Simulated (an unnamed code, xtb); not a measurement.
One start, two levels: CrO2F2, start shape: seesaw, trans O/O.

```xyz
5

Cr     0.3424    -0.2086     0.0447
O      0.9293     1.0354     1.3540
O     -0.2444    -1.4525    -1.2647
F      0.2360     1.2755    -1.3175
F     -1.2634    -0.6497     1.1834
```
Charge 0, spin multiplicity 1.

With GFN2-xTB in xtb the first stationary point (minimum) lies 589.3 kJ/mol below the start; the intended bonds are there, in a shape that is tetrahedral; point group C2v.

Question: What does PBE0-D3(BJ)/def2-TZVP, restricted as run in the unnamed code give from the same start?

Answer: The same connectivity: the first stationary point (minimum) lies 892.2 kJ/mol below the start; the intended bonds are there, in a shape that is tetrahedral; point group C2v.
Bonds (Å): Cr1–O2 1.535, Cr1–O3 1.535, Cr1–F4 1.699, Cr1–F5 1.699; angles (°): O2–Cr1–O3 108.3, O2–Cr1–F4 109.7, O2–Cr1–F5 109.7, O3–Cr1–F4 109.7, O3–Cr1–F5 109.7, F4–Cr1–F5 109.8.  Bonds are judged by distance (1.2 times the sum of covalent radii, 1.32 for bridging hydrogen, 1.5 where pieces are held stiffly; atoms across a flat four-ring of two O, N, S or halogen bridges, and doubly bridged s-block atoms, are not joined).
